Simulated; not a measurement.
Task: Charge is removed step by step from the 5s down level of neutral praseodymium, starting from [Kr] 4d10 4f3 5s(up 1, down 1) 5p6 6s2. Code: a radial shooting solver on a logarithmic mesh with Libxc functionals. Model: scalar-relativistic Kohn-Sham, PBE, spin-polarised, spherical densities, point nucleus; open shells are filled with parallel spins first (spin-orbit coupling, left out, can overturn this in heavy ions). At the starting occupation the eigenvalue is -38.122 eV. Estimate the energy to remove one whole electron from this level, the eigenvalue at the end, and how far E(n) bends from a straight line.

Result: Delta-SCF 43.020 eV; final eigenvalue -48.257 eV; the deviation from the straight line is -1.272 eV at 0.5 electron removed, the largest on the grid computed. Slater's transition state (half an electron removed) gives 42.970 eV. Integrating minus the eigenvalue over the occupation (Janak's theorem) gives 43.042 eV. In this scalar-relativistic scheme the density is built from large components alone, so the theorem holds only approximately. The mean slope of the eigenvalue, de/dn, is 10.1 eV per electron.

Run times: 5 timed runs behind this needed 0.25 to 0.27 s of wall time each (median 0.25 s), on one thread (processor not recorded).
